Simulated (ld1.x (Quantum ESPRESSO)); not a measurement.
## Transferability test, RRKJ potential for Br

ld1.x (Quantum ESPRESSO) 7.5 input, shortened:

```
&input
   title='Br', zed=35., rel=1, dft='PZ', iswitch=3,
   config='[Ar] 3d10 4s1.5 4p5.5 4d-2'
 /
 &inputp
   pseudotype=2, tm=.false., rho0=0.001, lloc=0,
   nlcc=.false.
 /
3
4P  2  1   5.50   0.00  1.65  1.65  0.0
4D  3  2  -2.00  -0.10  1.55  1.55  0.0
4S  1  0   1.50   0.00  1.55  1.55  0.0
 &test
   configts(1)='4s1.5 4p5.5'
 /
```

Energies are relative to the spin-unpolarised reference configuration 4s1.5 4p5.5; without spin polarisation the order of configurations can differ from experiment. Spin-polarised rows fill each open shell by Hund’s rule, majority spin first.

```csv
valence configuration,charge,ΔE all-electron (eV),error AE − PS (meV)
4s2 4p5,0,-6.183,+0.7
4s2 4p4,+1,6.525,-0.9
4s2 4p3,+2,29.469,+4.5
4s2 4p5.3,-0.3,-8.191,+0.8
4s2 4p4.5,+0.5,-1.034,0.0
4s1 4p5,+1,19.568,-3.5
4s2 4p1,+4,110.040,+181
4s1.5 4p5.5 (spin-polarised),0,-0.175,+45
4s2 4p5 (spin-polarised),0,-6.335,+23
```

Note: ghost state, extra bound levels that the all-electron valence spectrum of the same l lacks: d at -290.7 eV. A true bound ghost makes a file unfit for plane-wave use.

Run time: the calculation behind this took 2.2 s of wall time on one thread (processor not recorded).
